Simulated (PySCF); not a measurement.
Al(H)(Cl)2(OH2) (AlCl2H3O), SMILES O.[AlH]([Cl])[Cl] (of its parts, which are bonded in the computed structure), neutral, multiplicity 1.

Geometry optimised at PBE0-D3(BJ)/def2-SVP.

Level of theory: IEF-PCM-PBE0/def2-SVP (PySCF).

The values are the electrostatic part of the solvation free energy, E(continuum) − E(gas) at the gas-phase geometry, in a cavity of scaled van der Waals radii (PySCF's table); cavitation and dispersion terms are not included. A continuum can't describe solvent molecules that bind to the metal. In vacuum the orbital gap is 8.39 eV. The dipole moment in vacuum is 4.32 D.

**Question.** Estimate the values in water (ε = 78.36), acetonitrile (ε = 35.69), acetone (ε = 20.49). (Estimate from the structure and the level; the computed values follow.)

**Answer.** 
```csv
solvent,ε,ΔG(elec) (kcal/mol),dipole (D),gap (eV)
water,78.36,-12.6,5.21,9.29
acetonitrile,35.69,-12.3,5.19,9.29
acetone,20.49,-11.9,5.16,9.29
```
